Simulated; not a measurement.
Consider the cleavage of the Si–Si bond: `F[SiH2][SiH](F)F` + `CN[SiH3]` → `CN([SiH3])[SiH2]F` + `F[SiH2]F`.

Program: an electronic-structure code. Geometries: PBE0-D4/def2-TZVP. ΔE: electronic, gas phase. CBS: MP2 limit from def2 TZ/QZ plus the TZ coupled-cluster correction, frozen cores. This one scheme is used for every species. Functionals use def2-TZVPP. Each species was taken in one conformer, which may not be the lowest.

`F[SiH2][SiH](F)F`:

```xyz
8

F     0.451   -2.104    0.761
Si    0.249   -1.075   -0.453
Si   -0.284    1.038    0.441
F     0.972    1.627    1.219
F    -0.586    2.014   -0.782
H    -0.862   -1.572   -1.304
H     1.504   -1.020   -1.243
H    -1.444    1.092    1.360
```

`CN[SiH3]`:

Cartesian coordinates in Å:
```
C 1.051 -0.835 0.387
N 0.037 -0.376 -0.536
Si -0.974 0.974 -0.219
H 1.846 -1.371 -0.141
H 1.517 0.025 0.875
H 0.666 -1.493 1.178
H -0.328 -1.103 -1.130
H -0.115 2.153 0.073
H -1.899 0.819 0.947
H -1.799 1.206 -1.433
```

`CN([SiH3])[SiH2]F`:

Z-matrix (Å, degrees):
```
C
N 1 1.464
H 1 1.095 2 110.8
H 1 1.093 2 110.7 3 -118.9
H 1 1.095 2 112.0 3 120.7
Si 2 1.734 1 115.9 3 -48.3
Si 2 1.705 1 119.0 3 138.4
H 6 1.489 2 111.2 1 -59.2
H 6 1.489 2 109.6 1 59.4
H 6 1.483 2 108.3 1 -179.9
F 7 1.603 2 112.7 1 77.2
H 7 1.478 2 109.1 1 -164.2
H 7 1.482 2 109.0 1 -39.3
```

`F[SiH2]F`:

Cartesian coordinates in Å:
```
F -0.132 -0.843 -1.299
Si -0.018 -0.016 0.049
F 0.717 1.351 -0.277
H -1.379 0.287 0.529
H 0.812 -0.779 0.998
```

Is it downhill or uphill in electronic energy at CCSD(T)/CBS, and by how much? (Estimate.)

The program gave: Downhill: ΔE = -109.4 kJ/mol.

What do these levels give: r2SCAN-D4, PBE0-D4, PBE, PBE0, MP2/CBS(def2), CCSD/CBS(def2)? (An estimate is asked.)

The calculation gave: r2SCAN-D4 -99.9, PBE0-D4 -91.9, PBE -80.4, PBE0 -88.2, MP2/CBS(def2) -119.2, CCSD/CBS(def2) -108.3 kJ/mol.

Largest T1 diagnostic among the species: 0.012.

From PBE to PBE0 (25 % exact exchange), in def2-TZVPP and without D4, ΔE moves by −7.8 kJ/mol. The D4 term adds −6.7 kJ/mol with B3LYP and −3.7 kJ/mol with PBE0; it sums over pairs of atoms, weighted by their polarisabilities, and B3LYP, whose exchange is more repulsive, gets the larger term.

B3LYP here is the variant with VWN-RPA as its local correlation; programs differ in this.

Wall-clock times of runs on species here (5 to 13 atoms): PBE0-D4/def2-TZVPP single point (4 runs), 0.6 to 5.5 s each; r2SCAN-D4/def2-TZVPP single point (4 runs), 1.1 to 7.5 s each; PBE0-D4/def2-TZVP relaxation (4 runs), 2.6 to 33 s each; CCSD(T)/def2-TZVPP single point (4 runs), 1.7 s to 2.1 min each; PBE0-D4/def2-TZVP vibrational analysis (3 runs), 4.1 s to 2.8 min each. They ran on 2 to 4 threads of various AMD EPYC, Arm Neoverse and Intel Xeon processors (where recorded). Some hosts were shared, and the program was a development build.
